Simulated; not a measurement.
A made-up structure of C2H5BN (charge +1), closed shell:

```xyz
9
angstrom
B 0.5439 0.3481 0.2249
C -0.4013 1.3294 -0.5813
N 0.0832 -0.9926 0.3082
C -0.3182 -2.0519 0.3522
H -0.0591 2.3306 -0.6449
H -1.3047 0.9845 -1.0156
H 1.5893 0.3215 -0.2535
H 0.6858 0.7286 1.3009
H -0.6967 -3.0598 0.3961
```

It is relaxed with PBE-D4/def2-SVP and then PBE0-D4/def2-TZVP. Atoms count as bonded within 1.22 times the sum of their covalent radii (H–H: 0.88 Å). The end point is not checked to be a true minimum.

(1) Does its bonding change? (Judge from chemistry; the calculation decides.)

Answers

(1) Computed: Yes. Formed: C2–H7; broken: B1–H7.

Where it ends: The first stage lowers the energy by 0.72 eV in 7 steps. It ends as C₂H₅BN ([CH][N][BH][CH3]), total charge +1:
| atom | x (Å) | y (Å) | z (Å) |
| --- | --- | --- | --- |
| B1 | 0.3231 | 0.3338 | 0.5538 |
| C2 | 0.0300 | 1.2122 | -0.6497 |
| N3 | -0.0976 | -1.1183 | 0.5125 |
| C4 | -0.4122 | -2.2114 | 0.5032 |
| H5 | -0.1927 | 2.2384 | -0.3441 |
| H6 | -0.7085 | 0.8454 | -1.3612 |
| H7 | 0.9971 | 1.2924 | -1.1818 |
| H8 | 0.8937 | 0.5948 | 1.5598 |
| H9 | -0.7107 | -3.2488 | 0.4946 |

Labels in which every atom is bracketed show which atoms are joined, not bond orders.

For scale, one of the runs: PBE0-D4/def2-TZVP relaxation, 154 basis functions, launched by `dft run in.yaml --threads 2 --pin off --events-out ev --progress --plain --max-ram 4352MiB`. Hardware: 2 CPU threads of an Intel Xeon 6975P-C, shared host. Wall time about 39 s.
